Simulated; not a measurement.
One change: `C=C(C)F` becomes `C=C(F)[SiH2]N`.

PBE0-D4/def2-TZVP geometries, multiplicity 1. Each molecule was computed in one conformer, which needn't be the lowest.

```
                                          property  `C=C(C)F`
                LUMO energy (PBE0/def2-TZVPP) / eV       0.51
size of the dipole moment (ωB97M-V/def2-TZVPP) / D       1.55
               HOMO–LUMO gap (PBE/def2-TZVPP) / eV       5.58
                 HOMO energy (PBE/def2-TZVPP) / eV      -6.10
             LUMO energy (ωB97M-V/def2-TZVPP) / eV       2.64
                HOMO energy (PBE0/def2-TZVPP) / eV      -7.33
```

**Question.** Give the same properties after the change, and the shifts. (Estimate.)

**Answer.** The program gave:
```
                                          property  `C=C(F)[SiH2]N`  shift
                LUMO energy (PBE0/def2-TZVPP) / eV            -0.39  -0.90
size of the dipole moment (ωB97M-V/def2-TZVPP) / D             1.24  -0.31
               HOMO–LUMO gap (PBE/def2-TZVPP) / eV             4.80  -0.78
                 HOMO energy (PBE/def2-TZVPP) / eV            -6.13  -0.03
             LUMO energy (ωB97M-V/def2-TZVPP) / eV             1.54  -1.10
                HOMO energy (PBE0/def2-TZVPP) / eV            -7.50  -0.17
```

With PBE0 the HOMO falls by 0.17 eV and the LUMO falls by 0.90 eV, so the gap narrows by about 0.73 eV. PBE moves the HOMO by -0.03 eV and ωB97M-V by -0.20 eV. Dipoles are sizes alone; their direction can turn.

Positive LUMOs are unbound, so they and the gaps depend on the basis.

Wall times of runs on species here (9 to 11 atoms): PBE0-D4/def2-TZVPP single point (2 runs), 1.4 to 2.4 s each; B97M-V/def2-TZVPP single point, 4.1 s; wB97M-V/def2-TZVPP single point (2 runs), 5.5 to 9.5 s each; PBE0-D4/def2-TZVP relaxation (2 runs), 11 to 27 s each; PBE0-D4/def2-TZVP vibrational analysis, 53 s. They ran on 4 threads of Arm Neoverse V1. The hosts were shared, and the program was a development build.
